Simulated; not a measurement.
CH3Cl3Hf: where a starting geometry ends

The starting geometry of this gas-phase triplet was optimised with GFN2-xTB as a singlet.

```yaml
atoms:
  - { symbol: C, position_ang: [-1.2529, -0.1583, 0.9895] }
  - { symbol: Cl, position_ang: [3.1007, -0.6502, 0.0839] }
  - { symbol: Cl, position_ang: [0.5240, -0.2639, -3.1134] }
  - { symbol: Cl, position_ang: [-0.0257, 0.7945, 0.1191] }
  - { symbol: Hf, position_ang: [2.1015, 1.3093, -1.5341] }
  - { symbol: H, position_ang: [-1.0717, -0.0581, 2.0545] }
  - { symbol: H, position_ang: [-1.1411, -1.1920, 0.6775] }
  - { symbol: H, position_ang: [-2.2348, 0.2186, 0.7231] }
```

Question: Where would you expect an optimisation with PBE0-D4/def2-SVP to take it?

Answer: A bond breaks, giving a structure given below by its coordinates. Distances that change by over a tenth: C1–Hf5 (4.45 → 3.01 Å), Cl2–Hf5 (2.73 → 2.36 Å), Cl3–Hf5 (2.73 → 2.33 Å), Cl4–Hf5 (2.74 → 2.36 Å). Contacts that open: C1–Cl4 (1.78 → 3.32 Å).

The energy falls by 3.91 eV over 51 steps:

```json
{"step": "1", "E − E(last) (eV)": "3.910"}
{"step": "7", "E − E(last) (eV)": "1.263"}
{"step": "12", "E − E(last) (eV)": "0.908"}
{"step": "18", "E − E(last) (eV)": "0.146"}
{"step": "23", "E − E(last) (eV)": "0.122"}
{"step": "29", "E − E(last) (eV)": "0.105"}
{"step": "34", "E − E(last) (eV)": "0.082"}
{"step": "40", "E − E(last) (eV)": "0.003"}
{"step": "45", "E − E(last) (eV)": "0.001"}
{"step": "51", "E − E(last) (eV)": "0.000"}
```

Final geometry (Å):

```
atom    x (Å)    y (Å)    z (Å)
   C  -1.0259  -0.3957   1.1183
  Cl   2.0213  -1.3169   0.1706
  Cl   1.5008   0.2876  -3.3392
  Cl  -0.0900   2.3744  -0.4613
  Hf   0.8906   0.3241  -1.0898
   H  -0.4800   0.0303   1.9632
   H  -0.9536  -1.4706   0.9385
   H  -1.8632   0.1667   0.6997
```

The end wasn't checked by frequencies. Open shells are spin-unrestricted. The triplet needn't be the ground state. Atoms past krypton carry core potentials, without spin–orbit terms. Run with an electronic-structure code, 7.7 min on 2 threads of Arm Neoverse V2, on a shared host.
